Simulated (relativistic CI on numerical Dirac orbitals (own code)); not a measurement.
Hyperfine structure of Th67+, mass number 229

Calculated at this level of theory: Dirac-Coulomb-Breit CI, KLI orbitals optimised for each configuration, model QED (radiative potential, 1s self-energy scaled to tabulated hydrogen-like ionisation energies), unscaled Slater integrals (own radial code, finite nucleus).

CI space (outside the closed core [Ne]): 3s2.3p6.3d5, 3s2.3p5.3d6, 3s2.3p4.3d7, 3s.3p6.3d6, 3p6.3d7, 3s.3p5.3d7, 3s2.3p6.3d4.4s, 3s2.3p6.3d4.4p, 3s2.3p4.3d6.4s, 3s2.3p5.3d5.4s, 3s2.3p6.3d4.4f, 3s2.3p6.3d3.4s2, 3s.3p6.3d5.4s. Levels of other configurations are missing.

Nuclear spin I = 5/2, μ = 0.46 μN, Q = 3.11 b (tables of Stone and Pyykkö). The electronic factors are computed for point nuclear moments, without core polarisation or the Bohr-Weisskopf and QED corrections.

```csv
Level,E (eV),A (MHz),B (MHz)
3s2.3p6.3d5 2D_3/2,223.374,36610,-585000
3s2.3p6.3d5 4G_11/2,350.501,20970,3750
3s2.3p6.3d5 4D_7/2,351.043,14240,-6790
3s2.3p6.3d5 4G_9/2,353.420,18240,-26500
```

Levels with J = 0, under 50 % of one LS term, or S terms without an open s electron are left out. Small factors come from cancelling terms and can be off by tens of per cent or more.

At this charge energies of transitions that change n are usually good to better than 1 %, and those within a shell (Δn = 0) to a few per cent.

Question: Give the hyperfine levels of 3s2.3p6.3d5 2D_3/2 relative to its centre of gravity.

Answer: With K = F(F + 1) − I(I + 1) − J(J + 1), E = AK/2 + B[¾K(K + 1) − I(I + 1)J(J + 1)]/[2I(2I − 1)J(2J − 1)]: F = 1: -601500, F = 2: -60520, F = 3: 312400, F = 4: -8881 MHz.

LS names give the leading component of a level, which can be under half, so a name can repeat, a term be missing and a line seem to break the LS rules.

Timing: the calculation behind this took 1.5 s (wall time) on one thread (processor not recorded).
